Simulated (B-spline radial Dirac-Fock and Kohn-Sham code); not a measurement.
## How the binding energies of Pu²⁵⁺ add up

System: plutonium as Pu²⁵⁺, configuration [Xe] 4f14 5d1; nuclear rms radius 5.8948 fm (A = 244).

These are calculated numbers from a radial atomic solver; the model is Dirac-Fock ΔSCF + Breit + QED. No correlation. Energies are counted from the vacuum level.

All terms are in eV, carry their sign (relaxation lowers the binding energy) and add up to the binding energy; ⟨r⟩ is the mean radius of the orbital in the initial state.

| subshell | −ε (Koopmans) | relaxation | Breit | self-energy | vacuum polarisation | binding energy | ⟨r⟩ (bohr) |
| --- | --- | --- | --- | --- | --- | --- | --- |
| 1s | 123327.9 | -93.31 | -517.91 | -372.66 | 95.97 | 122440.0 | 0.013 |
| 2s | 23932.7 | -50.92 | -65.15 | -61.82 | 15.40 | 23770.2 | 0.055 |
| 2p1/2 | 23092.8 | -56.82 | -107.56 | -6.05 | 1.95 | 22924.3 | 0.044 |
| 2p3/2 | 18826.1 | -50.41 | -56.55 | -5.71 | -0.45 | 18713.0 | 0.055 |
| 3s | 6634.3 | -24.31 | -13.20 | -14.55 | 3.62 | 6585.9 | 0.142 |
| 3p1/2 | 6253.0 | -25.88 | -22.09 | -1.80 | 0.51 | 6203.8 | 0.134 |
| 3p3/2 | 5252.7 | -22.51 | -10.91 | -1.53 | -0.14 | 5217.6 | 0.152 |
| 3d3/2 | 4655.2 | -26.10 | -9.76 | 0.91 | -0.16 | 4620.0 | 0.131 |
| 3d5/2 | 4456.0 | -24.99 | -6.52 | 0.41 | -0.15 | 4424.7 | 0.137 |
| 4s | 2205.4 | -6.89 | -3.28 | -3.93 | 0.99 | 2192.3 | 0.308 |
| 4p1/2 | 2030.6 | -7.07 | -5.48 | -0.41 | 0.13 | 2017.8 | 0.306 |
| 4p3/2 | 1761.2 | -5.59 | -2.43 | -0.35 | -0.05 | 1752.8 | 0.340 |
| 4d3/2 | 1482.1 | -5.98 | -1.88 | 0.28 | -0.05 | 1474.5 | 0.336 |
| 4d5/2 | 1432.2 | -5.55 | -1.08 | 0.15 | -0.05 | 1425.7 | 0.346 |
| 4f5/2 | 1067.4 | -6.39 | -0.30 | 0.25 | -0.04 | 1061.0 | 0.330 |
| 4f7/2 | 1054.2 | -6.16 | 0.06 | 0.20 | -0.04 | 1048.3 | 0.335 |
| 5s | 933.5 | -0.86 | -0.97 | -1.13 | 0.28 | 930.8 | 0.612 |
| 5p1/2 | 854.8 | -0.88 | -1.52 | -0.10 | 0.04 | 852.4 | 0.627 |
| 5p3/2 | 778.0 | -0.66 | -0.67 | -0.09 | -0.02 | 776.6 | 0.683 |
| 5d | 660.9 | -0.52 | -0.34 | 0.06 | -0.02 | 660.0 | 0.736 |

For the deepest level, K (1s), the Breit terms make up -0.423 % of the binding energy, QED -0.226 % and orbital relaxation -0.076 %.

Spin-orbit splittings: 2p 4211.3 eV, 3p 986.2 eV, 3d 195.3 eV, 4p 265.0 eV, 4d 48.81 eV, 4f 12.69 eV, 5p 75.77 eV.

Going to the tabulated ground configuration of the next ion removes an electron from O4,5 (5d), computed at 660.0 eV. NIST lists 668 ± 4 eV as the ionisation energy of this species (theoretical), +7.96 eV from the computed value. Where a p, d or f shell is open in either ion the computed value averages over both j values and all terms, while the table refers to the lowest levels; that difference holds spin-orbit splitting (largest in heavy or highly charged ions), term energies where several electrons share open shells, and correlation, and it can reach 10 % or more.
